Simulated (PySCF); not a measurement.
NbCpOCl2: computed shieldings and shifts

NbCpOCl2, C5H5Cl2NbO, point group C1.

Geometry:
```csv
atom,x (Å),y (Å),z (Å)
Nb1,0.195,-0.010,-1.330
C2,-1.242,-0.097,0.776
C3,-0.509,1.108,0.782
C4,0.877,0.786,0.831
C5,0.995,-0.623,0.852
C6,-0.316,-1.168,0.797
H7,-2.324,-0.191,0.693
H8,-0.928,2.112,0.728
H9,1.704,1.495,0.833
H10,1.926,-1.188,0.867
H11,-0.565,-2.228,0.768
O12,1.783,-0.013,-1.911
Cl13,-0.807,1.827,-2.329
Cl14,-0.810,-1.853,-2.313
```

GIAO calculations in PySCF 2.14 on the PBE0-D3(BJ)/def2-SVP structure: isolated species, scalar relativity only through the core potential, equivalent atoms averaged; basis pcSseg-1 (def2-TZVP on Nb).

**Question.** Give the isotropic shieldings (ppm) with KT2, PBE0.

**Answer.** 
```csv
atoms,environment,KT2,PBE0
Cl13/Cl14,chlorine bonded to Nb,525,567
O12,oxygen bonded to Nb,-589.2,-679.2
C2/C3/C4/C5/C6,"carbon bonded to 2 C, Nb, H",73.5,65.8
H7/H8/H9/H10/H11,"hydrogen on a carbon bonded to 2 C, Nb",24.85,24.75
HOMO–LUMO gap (eV),–,3.04,5.01
```

**Question.** And the chemical shifts, against references computed in the same way?

**Answer.** 
```csv
atoms,"nucleus, reference",KT2,PBE0
Cl13/Cl14,"³⁵Cl, HCl",417,376
O12,"¹⁷O, H2O",919.9,1013.7
C2/C3/C4/C5/C6,"¹³C, TMS",109.7,118.7
H7/H8/H9/H10/H11,"¹H, TMS",6.33,6.52
```

**Question.** Which part of the shielding of Cl13/Cl14 depends on the functional?

**Answer.** Diamagnetic: KT2 1151, PBE0 1149 ppm; paramagnetic: KT2 -625, PBE0 -581 ppm. The diamagnetic part, set mainly by inner electrons, hardly moves; the paramagnetic part goes with low-lying magnetically allowed excitations and carries the spread.

Nb is described by an effective core potential, so it has no shielding of its own here; spin–orbit effects on the atoms bonded to it, which can be large, are absent, and the values of these neighbours are rough. The averaged C atoms aren't alike in the static structure (σ from 65 to 81 ppm); the average presumes fast exchange among these sites. Unscaled 17O shifts of doubly bonded oxygen tend to come out too high, by tens of ppm or more. Experimental scales use liquid or dissolved standards, which lie at an offset from isolated H2O (liquid H2O: subtract about 36 ppm).

Wall times with 14 atoms in the input: PBE0/pcSseg-1 Nb:def2-TZVP NMR shielding, 89 s; KT2/pcSseg-1 Nb:def2-TZVP NMR shielding, 2.3 min. They ran on one thread of Arm Neoverse N1. This isn't a like-for-like benchmark. The hosts were shared, so the times are rough.
